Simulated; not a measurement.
Reactions of CH₅BClFSi, SMILES `C[SiH2]B(F)Cl`.

Gas-phase electronic energies from the program, PBE0-D4/def2-TZVP geometries. CCSD(T)/CBS is the MP2 limit (def2-TZVPP, def2-QZVPP) plus CCSD(T) − MP2 in def2-TZVPP, frozen cores. Functionals use def2-TZVPP. def2 core potentials past Kr. For Zr outer-core shells are correlated without core-valence functions, which leaves a few kJ/mol of doubt a bond. Each species was taken in one conformer, which may not be the lowest.

| reaction | CCSD(T)/CBS(def2) (kJ/mol) |
| --- | --- |
| `C[SiH2]B(F)Cl` + `CNC(C)C` → `CC(C)NB(F)Cl` + `C[SiH2]C` | -222 |
| `C[SiH2]B(F)Cl` + `C[SiH](S)S` → `C[SiH2]B(F)S` + `C[SiH](S)Cl` | -22 |
| `C[SiH2]B(F)Cl` + `O[SiH](S)Cl` → `C[SiH2][SiH](O)Cl` + `FB(S)Cl` | -13 |
| `C[SiH2]B(F)Cl` + `[OH][Zr]([OH])([F])[SH]` → `C[SiH2]B(F)F` + `[OH][Zr]([OH])([SH])[Cl]` | ? |

**Question.** Fill in the missing values. (Estimate.)

**Answer.** The program gave: `C[SiH2]B(F)Cl` + `[OH][Zr]([OH])([F])[SH]` → `C[SiH2]B(F)F` + `[OH][Zr]([OH])([SH])[Cl]`: -51.1 kJ/mol.

Largest T1 diagnostic: 0.017, for `[OH][Zr]([OH])([F])[SH]`.

Wall-clock times of runs on species here: PBE0-D4/def2-TZVP vibrational analysis (8 runs), 40 s to 4 min each. They ran on 2 to 4 threads of Arm Neoverse V1 or Arm Neoverse V2 (where recorded). Some shared hosts; development build.
